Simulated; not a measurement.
# Abstraction of F: C2H5FO + C2H7Si → C2H5O + C2H7FSi

Species: C2H5FO (methoxymethyl fluoride) `COCF`, singlet; C2H7Si `CC[SiH2]`, doublet; C2H5O (methoxymethyl) `[CH2]OC`, doublet; C2H7FSi `CC[SiH2]F`, singlet. A radical takes F: the energy is the difference in strength between the C–F bond broken and the Si–F bond made.

Shapes, held fixed at every level: PBE0-D4/def2-TZVP. Flexible molecules stand in one conformer, not always the lowest. Programs: an electronic-structure code. The zero-point and thermal change to 298 K, harmonic and unscaled (PBE0-D4/def2-TZVP), is -5.7 kJ/mol.

```json
{"level": "MP2/def2-TZVPP", "kind": "perturbation theory", "ΔH(298 K) (kJ/mol)": "-156.8", "less CCSD/def2-SVP": "-25.1"}
{"level": "HF/def2-SVP", "kind": "Hartree–Fock", "ΔH(298 K) (kJ/mol)": "-147.0", "less CCSD/def2-SVP": "-15.3"}
{"level": "HF/def2-TZVPP", "kind": "Hartree–Fock", "ΔH(298 K) (kJ/mol)": "-174.6", "less CCSD/def2-SVP": "-42.9"}
{"level": "PBE-D4/def2-TZVPP", "kind": "GGA", "ΔH(298 K) (kJ/mol)": "-139.6", "less CCSD/def2-SVP": "-7.9"}
{"level": "B3LYP-D4/def2-TZVPP", "kind": "global hybrid", "ΔH(298 K) (kJ/mol)": "-159.8", "less CCSD/def2-SVP": "-28.1"}
{"level": "BHLYP-D4/def2-TZVPP", "kind": "global hybrid", "ΔH(298 K) (kJ/mol)": "-168.7", "less CCSD/def2-SVP": "-37.0"}
{"level": "PBE0-D4/def2-TZVPP", "kind": "global hybrid", "ΔH(298 K) (kJ/mol)": "-146.2", "less CCSD/def2-SVP": "-14.5"}
{"level": "CCSD/def2-SVP", "kind": "coupled cluster or CI", "ΔH(298 K) (kJ/mol)": "-131.7", "less CCSD/def2-SVP": "0.0"}
```

The highest level, CCSD/def2-SVP, gives ΔH(298 K) = -131.7 kJ/mol; the levels span -174.6 to -131.7. The column of differences is taken from that level and isn't an error. No measured value is set beside it here. Open shells run unrestricted. CCSD/def2-SVP lies outside the range of all other levels here, so it shouldn't be taken on trust.

Time and hardware: 28 timed runs behind this (inputs of 8 to 11 atoms) took 1.3 s to 1.7 min of wall time each (median 3.9 s), on 2 to 4 threads of AMD EPYC 7R13 or Arm Neoverse V1 (where recorded), plus one NVIDIA H100 GPU for 2 of the runs. Some hosts and some GPUs were shared with other jobs. The program was a development build.
